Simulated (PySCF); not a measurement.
## Ionisation energy of Ra⁶⁷⁺ by level of theory

Ra⁶⁷⁺ [Ar] 3d3 [3d3/2^3, M_J = 3/2] → Ra⁶⁸⁺ [Ar] 3d2 [3d3/2^2, M_J = 2], as a difference of total energies. Calculation: PySCF 2.14, in an uncontracted even-tempered set (15 s from 23 bohr⁻², ratio 2.8; 13 p from 30 bohr⁻², ratio 2.8; 8 d from 30 bohr⁻², ratio 2.8; 3 f from 96 bohr⁻², ratio 3); the two-component X2C-1e Hamiltonian. Correlated levels: [Ne] frozen; the 72 highest virtual spinors dropped. "Screened" scales the spin-orbit matrix elements by Boettger's factors to mimic the two-electron term; Breit and QED terms are absent.

| method | ionisation energy (eV) |
| --- | --- |
| GHF (spin-free) | 7815.6 |
| GMP2 (spin-free) | 7815.4 |
| GHF (screened spin-orbit) | 7899.4 |
| GMP2 (screened spin-orbit) | 7900.2 |

Breit and QED terms and the two-electron picture change are absent.

The spin-free rows relax to the high-spin LS determinant and lack the spin-orbit shift.

The labels give the starting determinants; with spin-orbit coupling the two ends relaxed to ⟨J²⟩ = 3.75, ⟨L²⟩ = 7.52, ⟨S²⟩ = 2.11 and ⟨J²⟩ = 6.00, ⟨L²⟩ = 10.10, ⟨S²⟩ = 1.59.

For comparison: 7890 ± 40 eV (theoretical estimate listed by NIST; NIST Atomic Spectra Database, ionization energies).
